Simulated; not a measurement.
One composition, many first guesses: [SnI3]+, drawn as [I][Sn+]([I])[I]. Multiplicity 1 throughout.

Atoms are numbered as in this geometry, which each start damages in one way:

```xyz
4

Sn    -0.0001     0.0007     0.0013
I      2.5502    -0.4919    -0.7751
I     -1.0000    -1.2015     2.2155
I     -1.5502     1.6927    -1.4416
```
Charge +1, spin multiplicity 1.

The numbers are results of PBE0/def2-TZVP with def2 ECPs, restricted, not measurements.

|  | start | first stationary point | final structure | point group | ΔE (kcal/mol) |
|---|---|---|---|---|---|
| A | bond Sn1-I3 stretched by 0.9 A | minimum | same bonds | D3h | 0.0 |
| B | all coordinates scaled by 0.88 | minimum | same bonds | D3h | 0.0 |
| C | positions of Sn1 and I4 exchanged | minimum | lost Sn–I; formed I–I (bonds: 1 I–I, 2 I–Sn) | Cs | 13.5 |
| D | all coordinates scaled by 1.25 | minimum | same bonds | D3h | 0.0 |

ΔE is the electronic energy of the final structure above the lowest one found. Bonds are judged by distance (1.2 times the sum of covalent radii, 1.32 for bridging hydrogen, 1.5 where pieces are held stiffly; atoms across a flat four-ring of two O, N, S or halogen bridges, and doubly bridged s-block atoms, are not joined). These are local relaxations, not a global search.
